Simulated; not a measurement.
Isolated molecules relaxed with PBE0-D4/def2-TZVP; ΔE leaves out vibrations. CBS: MP2 limit from def2 TZ/QZ plus the TZ coupled-cluster correction, frozen cores. This one scheme is used for every species. DFT in def2-TZVPP. B3LYP here is the variant with VWN-RPA as its local correlation; programs differ in this. Scalar relativity is left out up to krypton. Each species was taken in one conformer, which may not be the lowest.

Reaction (ligand exchange at a Zn–C bond): `O[SiH2][CH2][ZnH]` + CH₃SH → `C[S][ZnH]` + `C[SiH2]O`

`O[SiH2][CH2][ZnH]`:

```xyz
10

O     0.660    1.396   -0.100
Si    0.862   -0.093    0.641
C    -0.575   -1.044    0.012
Zn   -1.483    0.272   -1.142
H     1.292    2.099    0.060
H     2.190   -0.647    0.247
H     0.870    0.105    2.119
H    -0.283   -1.918   -0.574
H    -1.247   -1.374    0.807
H    -2.286    1.205   -2.070
```

CH₃SH:

Z-matrix (Å, degrees):
```
C
S 1 1.806
H 1 1.089 2 111.5
H 1 1.089 2 111.5 3 -123.8
H 1 1.090 2 106.2 3 118.1
H 2 1.342 1 97.1 3 61.9
```

`C[S][ZnH]`:

```xyz
7

C    -1.140    0.018    0.021
S     0.124   -1.213   -0.447
Zn    1.975   -0.144   -0.079
H    -1.099    0.901   -0.615
H    -1.052    0.311    1.067
H    -2.107   -0.463   -0.120
H     3.299    0.590    0.173
```

`C[SiH2]O`:

```xyz
9

C    -1.061    0.493    0.091
Si    0.420   -0.589   -0.238
O     1.845    0.242   -0.152
H    -1.983   -0.085   -0.021
H    -1.096    1.330   -0.610
H    -1.043    0.897    1.106
H     0.375   -1.130   -1.619
H     0.418   -1.720    0.735
H     2.125    0.560    0.707
```

| level | ΔE (kJ/mol) |
| --- | --- |
| r2SCAN-D4 | -78.9 |
| PBE0-D4 | -78.5 |
| B3LYP-D4 | -80.5 |
| MP2/def2-QZVPP | -76.8 |

Task: What does CCSD(T)/CBS give? (Estimate.)

Result: The calculation gave: -78.2 kJ/mol. The listed levels differ from it by -0.7, -0.3, -2.3, 1.4 kJ/mol.

Largest T1 diagnostic among the species: 0.014.

In def2-TZVPP, CCSD(T) changes the Hartree–Fock value by +22.0 kJ/mol (the triples alone add +2.1 kJ/mol) and MP2 by +21.0 kJ/mol. The D4 term adds +3.6 kJ/mol with B3LYP and +1.9 kJ/mol with PBE0; it sums over pairs of atoms, weighted by their polarisabilities, and B3LYP, whose exchange is more repulsive, gets the larger term.

Wall times of runs on species here (6 to 10 atoms): PBE0-D4/def2-TZVPP single point (4 runs), 0.35 to 3.8 s each; B3LYP-D4/def2-TZVPP single point (4 runs), 0.5 to 6.5 s each; r2SCAN-D4/def2-TZVPP single point (4 runs), 0.65 to 7.5 s each; PBE0-D4/def2-TZVP relaxation (4 runs), 2.7 to 37 s each; CCSD(T)/def2-TZVPP single point (2 runs), 1.4 to 56 s each; PBE0-D4/def2-TZVP vibrational analysis (3 runs), 7.5 s to 2.1 min each. They ran on 2 to 4 threads of various Arm Neoverse and Intel Xeon processors (where recorded). Some hosts were shared, and the program was a development build.
